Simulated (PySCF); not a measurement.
Ground-state electric properties of a mixed set of molecules.

All values: PBE0/def2-SVPD (PySCF) at GFN2-xTB geometries, gas phase, one conformer each. Core orbitals are frozen in the response; Δα² is half the sum of the squared differences of the principal polarisabilities.

Question: Rank by HOMO–LUMO gap, lowest first.
A. `Cn1cccc1`
B. `C=C1C=C1CN`
C. `C(CC=C)C#N`
D. `C#C/C=N\CC`
E. `C#C/C=C/CN`
F. `[H]/N=C(\C)CC#C`

Answer: B (5.68 eV), E (5.93 eV), D (6.11 eV), A (6.80 eV), F (7.21 eV), C (7.81 eV).

Question: Rank by polarisability anisotropy Δα, lowest first.
A. `[CH2:1]=[CH:2][CH2:3][C@@H:4]1[CH:5]=[N:6]1` with C1–C2–C3–C4 118°, C2–C3–C4–C5 -93°
B. `[CH2:1]=[C:2]1[CH:3]=[C:4]1[CH2:5][NH2:6]` with C3–C4–C5–N6 0°, C4–C5–N6–H -59° and 59°
C. `[CH2:1]=[CH:2][CH2:3][CH2:4][C:5]#[N:6]` with C1–C2–C3–C4 -117°, C2–C3–C4–C5 -63°
D. `[CH3:1][C:2]([CH3:3])([CH3:4])[Si@@H:5]([NH2:6])[OH:7]` with C2–Si5–N6–H -55° and 171°, C2–Si5–O7–H -63°
E. `[CH:1]#[C:2]/[CH:3]=[CH:4]/[CH2:5][NH2:6]` with C3–C4–C5–N6 116°, C4–C5–N6–H 60° and -59°
F. `[CH3:1][CH2:2][O:3][Si@H:4]([NH2:5])[CH2:6][CH3:7]` with C1–C2–O3–Si4 134°, C2–O3–Si4–N5 62°, O3–Si4–N5–H -177° and 47°, O3–Si4–C6–C7 -61°

Answer: D (1.14 Å³), F (1.84 Å³), A (3.01 Å³), C (4.12 Å³), B (5.84 Å³), E (8.85 Å³).

Question: Rank by dipole moment, highest first.
A. `[H]/[N:6]=[C:4](/[CH2:3][C:2]#[CH:1])[CH3:5]` with C2–C3–C4–C5 -59°
B. `[CH3:1][CH2:2][O:3][Si@H:4]([NH2:5])[CH2:6][CH3:7]` with C1–C2–O3–Si4 134°, C2–O3–Si4–N5 62°, O3–Si4–N5–H -177° and 47°, O3–Si4–C6–C7 -61°
C. `[CH:1]#[C:2]/[CH:3]=[CH:4]/[CH2:5][NH2:6]` with C3–C4–C5–N6 116°, C4–C5–N6–H 60° and -59°
D. `[CH2:1]=[CH:2][CH2:3][CH2:4][C:5]#[N:6]` with C1–C2–C3–C4 -117°, C2–C3–C4–C5 -63° (4-pentenenitrile)
E. `[CH3:1][C:2]([CH3:3])([CH3:4])[Si@@H:5]([NH2:6])[OH:7]` with C2–Si5–N6–H -55° and 171°, C2–Si5–O7–H -63°
F. `[CH2:1]=[C:2]1[CH:3]=[C:4]1[CH2:5][NH2:6]` with C3–C4–C5–N6 0°, C4–C5–N6–H -59° and 59°

Answer: D (3.95 D), A (2.14 D), F (1.91 D), E (1.57 D), B (1.20 D), C (0.62 D).

All values together:

| SMILES | formula | μ (D) | HOMO (eV) | LUMO (eV) | α (Å³) | Δα (Å³) | electrons | α per electron (Å³) |
| --- | --- | --- | --- | --- | --- | --- | --- | --- |
| C=C1C=C1CN | C5H7N | 1.91 | -5.98 | -0.30 | 10.17 | 5.84 | 44 | 0.231 |
| C#C/C=C/CN | C5H7N | 0.62 | -6.82 | -0.90 | 10.92 | 8.85 | 44 | 0.248 |
| C#C/C=N\CC | C5H7N | 1.67 | -7.47 | -1.36 | 10.16 | 5.87 | 44 | 0.231 |
| CCO[Si@H](N)CC | C4H13NOSi | 1.20 | -7.30 | 0.53 | 12.81 | 1.84 | 66 | 0.194 |
| CC(C)(C)[Si@@H](N)O | C4H13NOSi | 1.57 | -7.32 | 0.32 | 12.75 | 1.14 | 66 | 0.193 |
| C=CCCC#N | C5H7N | 3.95 | -7.94 | -0.14 | 9.37 | 4.12 | 44 | 0.213 |
| [H]/N=C(\C)CC#C | C5H7N | 2.14 | -7.37 | -0.16 | 9.64 | 4.00 | 44 | 0.219 |
| Cn1cccc1 | C5H7N | 2.16 | -6.06 | 0.74 | 9.50 | 4.48 | 44 | 0.216 |
| C=CC[C@@H]1C=N1 | C5H7N | 1.99 | -7.54 | -0.71 | 9.31 | 3.01 | 44 | 0.212 |

Conformers: `[CH2:1]=[C:2]1[CH:3]=[C:4]1[CH2:5][NH2:6]` with C3–C4–C5–N6 0°, C4–C5–N6–H -59° and 59°; `[CH:1]#[C:2]/[CH:3]=[CH:4]/[CH2:5][NH2:6]` with C3–C4–C5–N6 116°, C4–C5–N6–H 60° and -59°; `[CH:1]#[C:2]/[CH:3]=[N:4]\[CH2:5][CH3:6]` with C3–N4–C5–C6 123°; `[CH3:1][CH2:2][O:3][Si@H:4]([NH2:5])[CH2:6][CH3:7]` with C1–C2–O3–Si4 134°, C2–O3–Si4–N5 62°, O3–Si4–N5–H -177° and 47°, O3–Si4–C6–C7 -61°; `[CH3:1][C:2]([CH3:3])([CH3:4])[Si@@H:5]([NH2:6])[OH:7]` with C2–Si5–N6–H -55° and 171°, C2–Si5–O7–H -63°; `[CH2:1]=[CH:2][CH2:3][CH2:4][C:5]#[N:6]` with C1–C2–C3–C4 -117°, C2–C3–C4–C5 -63°; `[H]/[N:6]=[C:4](/[CH2:3][C:2]#[CH:1])[CH3:5]` with C2–C3–C4–C5 -59°; `[CH2:1]=[CH:2][CH2:3][C@@H:4]1[CH:5]=[N:6]1` with C1–C2–C3–C4 118°, C2–C3–C4–C5 -93°.

How closely does the mean polarisability follow the number of electrons in this set?

The correlation coefficient is 0.93; α per electron runs from 0.193 to 0.248 Å³.

Cost: 9 timed runs behind this (TDDFT PBE0/def2-SVPD; inputs of 13 to 20 atoms) took 15 to 66 s of wall time each (median 21 s), on one thread of various Arm Neoverse and Intel Xeon processors (where recorded). Some hosts were shared with other jobs, which can slow a run.
